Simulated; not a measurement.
Reactions of CH$_{8}$BNSi, SMILES `CBN[SiH3]`.

Computed with an electronic-structure code on PBE0-D4/def2-TZVP structures; ΔE is electronic, products minus reactants. CCSD(T)/CBS is the MP2 limit (def2-TZVPP, def2-QZVPP) plus CCSD(T) − MP2 in def2-TZVPP, frozen cores. This one scheme is used for every species, atoms too. Functionals use def2-TZVPP. B3LYP here is the variant with VWN-RPA as its local correlation; programs differ in this. Open shells (•) are unrestricted, without spin–orbit coupling. Spin–orbit coupling would lower the free atoms: a little for B, C, Si. Elements past krypton have def2 core potentials. For Ge, I outer-core shells are correlated without core-valence functions, so the limit isn't a true one: a few kJ/mol of doubt a bond, and 10 to 20 or more in all where bonds break to atoms. Scalar relativity is left out up to krypton. One conformer a species, not always the lowest.

```
                                                                reaction  CCSD(T)/CBS(def2) (kcal/mol)
                                 `CBN[SiH3]` → B• + C• + 8 H• + N• + Si•                             ?
                           `CBN[SiH3]` + `BNCOC` → `BNBN[SiH3]` + `CCOC`                         -20.0
                                          `CBN[SiH3]` → `CBN` + `[SiH2]`                          65.4
       `CBN[SiH3]` + `C[Si](F)(Cl)C#N` → `FBN[SiH3]` + `C[Si](C)(Cl)C#N`                          -1.6
                                   `CBN[SiH3]` + H₂S → `[SiH3]NBS` + CH₄                             ?
                                   `CBN[SiH3]` + H₂O → `OBN[SiH3]` + CH₄                         -29.7
                            `CBN[SiH3]` → `BN[SiH3]` + `[CH2]` (triplet)                         114.6
                     `CBN[SiH3]` + `O[SiH2]F` → `CBO[SiH2]F` + `N[SiH3]`                             ?
`CBN[SiH3]` + `[OH][GeH2][O][SiH3]` → `[SiH3][O][GeH2][O][SiH3]` + `CBN`                         -15.0
                               `CBN[SiH3]` + `FCI` → `[SiH3]I` + `CBNCF`                         -14.2
```

(1) Fill in the missing values. (An estimate is asked.)

Largest T1 diagnostic: 0.014, for `[SiH2]`.

Results:

(1) Computed: `CBN[SiH3]` → B• + C• + 8 H• + N• + Si•: +1025.5 kcal/mol; `CBN[SiH3]` + H₂S → `[SiH3]NBS` + CH₄: -17.8 kcal/mol; `CBN[SiH3]` + `O[SiH2]F` → `CBO[SiH2]F` + `N[SiH3]`: -0.6 kcal/mol.

Wall-clock times of runs on species here (3 to 13 atoms): PBE0-D4/def2-TZVPP single point (24 runs), 0.2 to 5.5 s each on 2 to 8 threads; PBE0-D4/def2-TZVP relaxation (24 runs), 0.6 to 87 s each on 2 to 8 threads, plus one NVIDIA H100 GPU for one of the runs; MP2/def2-QZVPP single point (18 runs), 3.4 to 48 s each on 2 to 8 threads, plus one NVIDIA H100 GPU for one of the runs; PBE0-D4/def2-TZVP vibrational analysis (19 runs), 0.8 s to 5.2 min each on 2 to 8 threads, plus one NVIDIA H100 GPU for one of the runs. They ran on various AMD EPYC, Arm Neoverse and Intel Xeon processors (where recorded). Some hosts and some GPUs were shared, so the times are rough. The program was a development build.
